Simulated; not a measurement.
Isolated molecules relaxed with PBE0-D4/def2-TZVP; ΔE leaves out vibrations. CCSD(T)/CBS is the MP2 limit (def2-TZVPP, def2-QZVPP) plus CCSD(T) − MP2 in def2-TZVPP, frozen cores. Functionals use def2-TZVPP. Elements past krypton have def2 core potentials. For Ga, In outer-core shells are correlated without core-valence functions, which leaves a few kJ/mol of doubt a bond. Scalar relativity is left out up to krypton.

Reaction (formal exchange of groups at a C–Ga bond): `N#[C][Ga]([Cl])[Cl]` + `[Cl][InH][Cl]` → `N#[C][In]([Cl])[Cl]` + `[Cl][GaH][Cl]`

`N#[C][Ga]([Cl])[Cl]`:

Cartesian coordinates in Å:
```
N -1.934 -1.567 -0.086
C -1.040 -0.842 -0.046
Ga 0.450 0.365 0.020
Cl 1.168 1.237 -1.757
Cl 1.355 0.808 1.869
```

`[Cl][InH][Cl]`:

```xyz
4

Cl   -0.631   -0.180   -2.094
In   -0.149   -0.038    0.163
Cl    2.057    0.543    0.538
H    -1.277   -0.326    1.394
```

`N#[C][In]([Cl])[Cl]`:

Cartesian coordinates in Å:
```
N 1.033 2.306 0.774
C 0.581 1.302 0.435
In -0.234 -0.523 -0.176
Cl -1.215 -1.928 1.340
Cl -0.164 -1.157 -2.373
```

`[Cl][GaH][Cl]`:

Z-matrix (Å, degrees):
```
Ga
Cl 1 2.128
Cl 1 2.128 2 115.1
H 1 1.545 2 122.4 3 180.0
```

```
        level  ΔE (kcal/mol)
      r2SCANh            2.8
CCSD/def2-SVP            2.0
```

(1) What does CCSD(T)/CBS give? (Best estimate.)

Largest T1 diagnostic among the species: 0.014.

## Answers

(1) The calculation gave: +1.7 kcal/mol. The listed levels differ from it by 1.1, 0.3 kcal/mol.

Leaving LDA and LC-ωPBE aside and taking each functional with its dispersion term where it has one, the values, not all of them listed here, spread over 0.8 kcal/mol, from ωB97M-V to r2SCANh-D4. LDA lies +1.1 kcal/mol from PBE without D4.

CCSD(T)/CBS has its own doubt, a few kJ/mol and more with outer-core shells, so smaller differences from it don't rank the levels.

Wall times of runs on species here (4 to 5 atoms): PBE0-D4/def2-TZVPP single point (4 runs), 1.6 to 4.3 s each; r2SCANh-D4/def2-TZVPP single point (4 runs), 2.9 to 11 s each; B97M-V/def2-TZVPP single point (4 runs), 4 to 11 s each; MP2/def2-QZVPP single point (4 runs), 6 to 26 s each; PBE0-D4/def2-TZVP relaxation (4 runs), 9 to 25 s each; PBE0-D4/def2-TZVP vibrational analysis (4 runs), 38 s to 2.3 min each. They ran on 2 threads (processor not recorded). The program was a development build.
